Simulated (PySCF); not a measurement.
Molecule: SMILES [BH3-][AsH3+], AsBH₆.

Atom-mapped SMILES (the numbers label the heavy atoms): `[BH3-:1][AsH3+:2]`. Each H is labelled by its parent atom.

Geometry PBE0-D3(BJ)/def2-SVP throughout; GIAO in PySCF 2.14, gas phase, one conformer, non-relativistic; equivalent atoms averaged; basis pcSseg-2.

(1) How do the absolute shieldings σ depend on the functional? (ppm; last column core-seconds on shared hosts with different chips, so compare them loosely)

(2) Which nucleus moves most, in ppm?

## Answers

(1) 
```tsv
functional	kind	B1	As2	H(As2)	H(B1)	core-s
HF	Hartree–Fock	150.7	1710.7	27.76	30.47	5.3
LDA	LDA	138.7	1571.2	26.40	29.25	11
PBE	GGA	138.6	1573.9	26.98	29.70	13
BLYP	GGA	133.6	1531.0	27.25	29.84	13
BP86	GGA	138.0	1561.5	27.02	29.73	13
OPBE	GGA	143.3	1600.7	26.96	29.79	13
KT2	GGA	142.5	1636.0	27.05	29.74	13
KT3	GGA	140.9	1611.6	27.30	29.95	13
B97-D	GGA	137.1	1545.8	27.21	29.88	13
B3LYP	global hybrid	137.8	1570.6	27.33	29.94	9.8
PBE0	global hybrid	143.2	1619.5	27.14	29.86	9.3
mPW1PW91	global hybrid	142.4	1608.5	27.19	29.91	9.4
WP04	global hybrid	129.6	1492.1	27.85	30.37	9.2
B97-2	global hybrid	142.1	1598.0	27.26	29.97	17
BHandHLYP	global hybrid	143.0	1626.5	27.47	30.12	17
CAM-B3LYP	range-separated hybrid	140.9	1592.4	27.31	29.94	22
wB97X-D	range-separated hybrid	143.9	1600.7	27.33	30.01	23
LC-wPBE	range-separated hybrid	146.3	1624.7	27.30	30.04	30
```

(2) As2 (arsenic bonded to B, 3 H): from 1492.1 ppm with WP04 to 1710.7 ppm with HF. The smallest spread is 1.22 ppm, at H(B1).

Relativistic effects, spin–orbit coupling among them, are left out; they matter for As and for the light atoms bonded to it.

Hardware used for the timed runs behind this: one thread of Arm Neoverse N1 or Arm Neoverse V2 (where recorded). Some machines were shared with other jobs.
